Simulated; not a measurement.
Geometry optimisation, DFT PBEsol, scalar-relativistic, plane waves, PAW.

input.yaml

```yaml
accuracy: low
crystal:
  lattice:
    - [10.04, 0.0, 0.0]
    - [-5.02, 8.694895, 0.0]
    - [0.0, 0.0, 13.0]
  atoms:
    - { symbol: B, position: [0.0, 0.0, 0.0769231] }
    - { symbol: "N", position: [0.1666667, 0.0833333, 0.0769231] }
    - { symbol: B, position: [0.0, 0.25, 0.0769231] }
    - { symbol: "N", position: [0.1666667, 0.3333333, 0.0769231] }
    - { symbol: B, position: [0.0, 0.5, 0.0769231] }
    - { symbol: "N", position: [0.1666667, 0.5833333, 0.0769231] }
    - { symbol: B, position: [0.0, 0.75, 0.0769231] }
    - { symbol: "N", position: [0.1666667, 0.8333333, 0.0769231] }
    - { symbol: B, position: [0.25, 0.0, 0.0769231] }
    - { symbol: "N", position: [0.4166667, 0.0833333, 0.0769231] }
    - { symbol: B, position: [0.25, 0.25, 0.0769231] }
    - { symbol: "N", position: [0.4166667, 0.3333333, 0.0769231] }
    - { symbol: B, position: [0.25, 0.5, 0.0769231] }
    - { symbol: "N", position: [0.4166667, 0.5833333, 0.0769231] }
    - { symbol: B, position: [0.25, 0.75, 0.0769231] }
    - { symbol: "N", position: [0.4166667, 0.8333333, 0.0769231] }
    - { symbol: B, position: [0.5, 0.0, 0.0769231] }
    - { symbol: "N", position: [0.6666667, 0.0833333, 0.0769231] }
    - { symbol: B, position: [0.5, 0.25, 0.0769231] }
    - { symbol: "N", position: [0.6666667, 0.3333333, 0.0769231] }
    - { symbol: B, position: [0.5, 0.5, 0.0769231] }
    - { symbol: "N", position: [0.6666667, 0.5833333, 0.0769231] }
    - { symbol: B, position: [0.5, 0.75, 0.0769231] }
    - { symbol: "N", position: [0.6666667, 0.8333333, 0.0769231] }
    - { symbol: B, position: [0.75, 0.0, 0.0769231] }
    - { symbol: "N", position: [0.9166667, 0.0833333, 0.0769231] }
    - { symbol: B, position: [0.75, 0.25, 0.0769231] }
    - { symbol: "N", position: [0.9166667, 0.3333333, 0.0769231] }
    - { symbol: B, position: [0.75, 0.5, 0.0769231] }
    - { symbol: "N", position: [0.9166667, 0.5833333, 0.0769231] }
    - { symbol: B, position: [0.75, 0.75, 0.0769231] }
    - { symbol: "N", position: [0.9166667, 0.8333333, 0.0769231] }
    - { symbol: "N", position: [0.7079542, 0.2829052, 0.1869231] }
    - { symbol: H, position: [0.7529942, 0.2203119, 0.2161538] }
    - { symbol: H, position: [0.7701226, 0.3901575, 0.2161538] }
    - { symbol: H, position: [0.6007457, 0.2382462, 0.2161538] }
basis:
  ecutwfc: 420.0
kpoints:
  mp_grid: { grid: [1, 1, 1] }
hamiltonian:
  xc: pbesol
scf:
  occupations: { method: fermi_dirac, width: 0.02 }
  lower_state_search: "off"
relax:
  f_tol: 0.08
  max_steps: 25
  adjacent_minimum: "off"
```

Command:

```bash
$ dft run input.yaml --threads 2 --pin off --max-ram 5120MiB --backend cpu --events-out ev --progress --plain --runs-dir out
```

Where does it end, and by what steps?

The run converged. The threshold is loose, so the end isn't yet a minimum. The force dipped under the threshold on the way, but the program's further checks kept it going. Limits of this set-up: coarse k mesh, slab without dipole correction, no dispersion correction for a molecule that may bind weakly, low accuracy level. After 8 steps the energy has fallen by 5.851 eV; H36 moved furthest, 0.93 Å. The start is strongly strained (largest force component 11 eV/Å).

```json
{"step": "0", "energy less start (eV)": "0.0000", "largest force component (eV/Å)": "10.752", "accepted": "yes"}
{"step": "1", "energy less start (eV)": "-3.5983", "largest force component (eV/Å)": "5.668", "accepted": "yes"}
{"step": "2", "energy less start (eV)": "-5.1964", "largest force component (eV/Å)": "1.703", "accepted": "yes"}
{"step": "3", "energy less start (eV)": "-5.5886", "largest force component (eV/Å)": "0.642", "accepted": "yes"}
{"step": "4", "energy less start (eV)": "-5.7536", "largest force component (eV/Å)": "0.559", "accepted": "yes"}
{"step": "5", "energy less start (eV)": "-5.8282", "largest force component (eV/Å)": "0.162", "accepted": "yes"}
{"step": "6", "energy less start (eV)": "-5.8474", "largest force component (eV/Å)": "0.079", "accepted": "yes"}
{"step": "7", "energy less start (eV)": "-5.8501", "largest force component (eV/Å)": "0.141", "accepted": "yes"}
{"step": "8", "energy less start (eV)": "-5.8507", "largest force component (eV/Å)": "0.064", "accepted": "yes"}
```

```xyz
36
Lattice="10.0400 0.0000 0.0000 -5.0200 8.6949 0.0000 0.0000 0.0000 13.0000" Properties=species:S:1:pos:R:3
B -0.066 0.033 0.913
N 1.190 0.756 0.900
B -1.323 2.213 0.932
N -0.063 2.931 0.850
B -2.570 4.373 0.932
N -1.318 5.106 0.850
B -3.830 6.551 0.914
N -2.575 7.278 0.900
B 2.447 0.033 0.914
N 3.700 0.757 0.958
B 1.190 2.206 0.860
N 2.443 2.930 0.850
B -0.064 4.379 0.834
N 1.190 5.104 0.824
B -1.319 6.553 0.859
N -0.066 7.275 0.850
B 4.963 0.031 0.931
N 6.210 0.738 1.017
B 3.702 2.213 0.930
N 4.939 2.940 1.020
B 2.445 4.379 0.834
N 3.699 5.106 0.850
B 1.190 6.553 0.834
N 2.446 7.276 0.850
B 7.458 0.031 0.932
N 8.720 0.757 0.957
B 6.210 2.206 1.324
N 7.481 2.940 1.019
B 4.950 4.374 0.931
N 6.210 5.103 0.958
B 3.700 6.553 0.860
N 4.956 7.278 0.899
N 6.208 2.204 3.124
H 7.038 1.721 3.487
H 6.209 3.165 3.483
H 5.372 1.727 3.480
```

Run time: 28 s on 2 threads of Intel(R) Xeon(R) Platinum 8488C (Sapphire Rapids) (shared host), peak memory 0.88 GiB.
